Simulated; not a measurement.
Consider the redistribution: `[GeH3][SiH]1CO1` + `Cl[SiH2][NH][GeH3]` → `Cl[SiH2][SiH]1CO1` + `[GeH3][NH][GeH3]`.

Isolated molecules relaxed with PBE0-D4/def2-TZVP; ΔE leaves out vibrations. CCSD(T)/CBS is the MP2 limit (def2-TZVPP, def2-QZVPP) plus CCSD(T) − MP2 in def2-TZVPP, frozen cores. Functionals use def2-TZVPP. For Ge outer-core shells are correlated without core-valence functions, which leaves a few kJ/mol of doubt a bond. Scalar relativity is left out up to krypton. Each species was taken in one conformer, which may not be the lowest.

```csv
level,ΔE (kJ/mol)
r2SCAN-D4,91.8
PBE0-D4,88.4
ωB97X-V,87.6
CCSD/CBS(def2),91.8
```

Question: What does CCSD(T)/CBS give? (Best estimate.)

Answer: the program gave: +90.9 kJ/mol. The listed levels differ from it by 0.9, -2.5, -3.3, 0.9 kJ/mol.

Largest T1 diagnostic among the species: 0.014.

CCSD(T)/CBS has its own doubt, a few kJ/mol and more with outer-core shells, so smaller differences from it don't rank the levels.

Wall-clock times of runs on species here: PBE0-D4/def2-TZVP vibrational analysis (2 runs), 94 s to 2.3 min each. They ran on 4 threads of Arm Neoverse V1 (where recorded). Some shared hosts; development build.
